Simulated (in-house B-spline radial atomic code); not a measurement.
# Removing one electron from Am LXXXIV (Am83+)

Closed shell [Ne] 3s2. Computed with an all-electron radial atomic-structure program (B-spline basis): Koopmans values of Dirac-Hartree-Fock plus a diagonal self-energy, in second order or with its direct term screened (direct RPA, with the hole-particle interaction, or full time-dependent Hartree-Fock), linearised in energy; no-pair Dirac-Coulomb Hamiltonian, finite nucleus. Shifts add to the Koopmans value (the ΔSCF shift is orbital relaxation alone); the final value takes TDHF screening with Breit and QED.

Command:
```bash
python run_mb.py task.json out
```
Settings (nuclear radius in fm, box in bohr, cutoff in hartree):
```
basis_form          2
Z                   95
core_configuration  [Ne] 3s2
rms_radius          5.9048
mass_number         243
speed_of_light      137.036
box_radius          1.792
lmax                7
intervals           55
virtual_cutoff      36100.0
```

Time taken, with all properties: 3.6 s on 1 thread of AMD EPYC 7R43 64-Core Processor (shared host).

Energies in eV:

| subshell | Koopmans | ΔSCF shift | second order | direct RPA | hole-particle | TDHF | Breit + QED | final |
| --- | --- | --- | --- | --- | --- | --- | --- | --- |
| 3s1/2 | 13032.82 | -0.301 | ? | ? | ? | ? | ? | ? |

Problem. What does the self-energy do to 3s1/2?

Solution. It shifts the removal energy by 3.929 eV in second order, 3.315 with direct RPA, 3.745 with the hole-particle term and 3.833 with TDHF screening (quasi-particle weight 0.997); Breit and QED add -30.209 eV. The final value is 13006.44 eV, against 13000 ± 190 eV (NIST, tabulated theory).
